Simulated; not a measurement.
Start from `C[S][GeH]([NH2])[F]` and change one atom or group to get `[NH2][GeH2][F]`.

PBE0-D4/def2-TZVP geometries, multiplicity 1. Each molecule was computed in one conformer, which needn't be the lowest.

Scalar relativity is left out up to krypton.

| property | `C[S][GeH]([NH2])[F]` |
| --- | --- |
| HOMO–LUMO gap (B3LYP/def2-TZVPP) / eV | 6.70 |
| HOMO–LUMO gap (PBE/def2-TZVPP) / eV | 5.06 |
| HOMO–LUMO gap (ωB97M-V/def2-TZVPP) / eV | 11.20 |
| LUMO energy (PBE/def2-TZVPP) / eV | -0.87 |
| size of the dipole moment (PBE/def2-TZVPP) / D | 2.37 |
| LUMO energy (ωB97M-V/def2-TZVPP) / eV | 1.82 |

(1) Give the same properties after the change, and the shifts. (Estimate.)

Results:

(1) The calculation gave: 
| property | `[NH2][GeH2][F]` | shift |
| --- | --- | --- |
| HOMO–LUMO gap (B3LYP/def2-TZVPP) / eV | 7.97 | 1.27 |
| HOMO–LUMO gap (PBE/def2-TZVPP) / eV | 6.21 | 1.15 |
| HOMO–LUMO gap (ωB97M-V/def2-TZVPP) / eV | 12.51 | 1.31 |
| LUMO energy (PBE/def2-TZVPP) / eV | -0.33 | 0.54 |
| size of the dipole moment (PBE/def2-TZVPP) / D | 1.68 | -0.69 |
| LUMO energy (ωB97M-V/def2-TZVPP) / eV | 2.04 | 0.22 |

With PBE0 the HOMO falls by 0.88 eV and the LUMO rises by 0.44 eV, so the gap widens by about 1.32 eV. PBE moves the HOMO by -0.61 eV and ωB97M-V by -1.09 eV. Dipoles are sizes alone; their direction can turn.

B3LYP here is the variant with VWN-RPA as its local correlation; programs differ in this.

Positive LUMOs are unbound, so they and the gaps depend on the basis.

Wall-clock times of runs on species here (7 to 11 atoms): PBE0-D4/def2-TZVPP single point (2 runs), 2.4 to 7.5 s each on 2 threads; B97M-V/def2-TZVPP single point, 5.5 s on 2 threads; PBE0-D4/def2-TZVP relaxation (2 runs), 17 to 27 s each on 2 threads, plus one NVIDIA H100 GPU for one of the runs; PBE0-D4/def2-TZVP vibrational analysis, 51 s on 2 threads. The processor was AMD EPYC 7R13. The hosts and some GPUs were shared, so the times are rough. The program was a development build.
